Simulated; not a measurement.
Reactions of `OCO[SiH3]`.

Gas-phase electronic energies from the program, PBE0-D4/def2-TZVP geometries. CCSD(T)/CBS adds triple-zeta CCSD(T) − MP2 to the extrapolated MP2 energy (def2 sets, frozen cores). This one scheme is used for every species. DFT in def2-TZVPP. Elements past krypton have def2 core potentials. For In outer-core shells are correlated without core-valence functions, which leaves a few kJ/mol of doubt a bond. Each species was taken in one conformer, which may not be the lowest.

| reaction | CCSD(T)/CBS(def2) (kcal/mol) |
| --- | --- |
| `OCO[SiH3]` + `NC=C=O` → `O=C=CNCO` + `O[SiH3]` | -1.6 |
| `OCO[SiH3]` + `[CH3][In]([OH])[F]` → `[CH3][In]([F])[O][SiH3]` + `OCO` | -7.9 |
| `OCO[SiH3]` + `C[SiH](N)S` → `C[SiH](S)N[SiH3]` + `OCO` | 3.9 |
| `OCO[SiH3]` + `C=CCCC` → `C=CCC[SiH3]` + `COCO` | ? |
| `OCO[SiH3]` + `C=NC=N` → `C=N/C=N/[SiH3]` + `OCO` | ? |
| `OCO[SiH3]` + `BO` → `BOCO` + `O[SiH3]` | ? |
| `OCO[SiH3]` + `NCBCl` → `[SiH3]NCBCl` + `OCO` | 9.0 |
| `OCO[SiH3]` + `NC(N)O` → `NC(O)N[SiH3]` + `OCO` | 6.7 |
| `OCO[SiH3]` + NH₃ → `NCO[SiH3]` + H₂O | -3.9 |
| `OCO[SiH3]` + `NB(F)F` → `FB(F)N[SiH3]` + `OCO` | 7.3 |

**Question.** Fill in the missing values. (An estimate is asked.)

**Answer.** Computed: `OCO[SiH3]` + `C=CCCC` → `C=CCC[SiH3]` + `COCO`: +30.8 kcal/mol; `OCO[SiH3]` + `C=NC=N` → `C=N/C=N/[SiH3]` + `OCO`: +8.7 kcal/mol; `OCO[SiH3]` + `BO` → `BOCO` + `O[SiH3]`: -1.6 kcal/mol.

Largest T1 diagnostic: 0.016, for `[CH3][In]([OH])[F]`.

Wall times of runs on species here (3 to 15 atoms): PBE0-D4/def2-TZVPP single point (25 runs), 0.2 to 15 s each on 2 to 4 threads, plus one NVIDIA H100 GPU for one of the runs; PBE0-D4/def2-TZVP vibrational analysis (16 runs), 0.8 s to 3.2 min each on 2 to 4 threads, plus one NVIDIA H100 GPU for one of the runs. They ran on various AMD EPYC, Arm Neoverse and Intel Xeon processors (where recorded). Some hosts and some GPUs were shared with other jobs. The program was a development build.
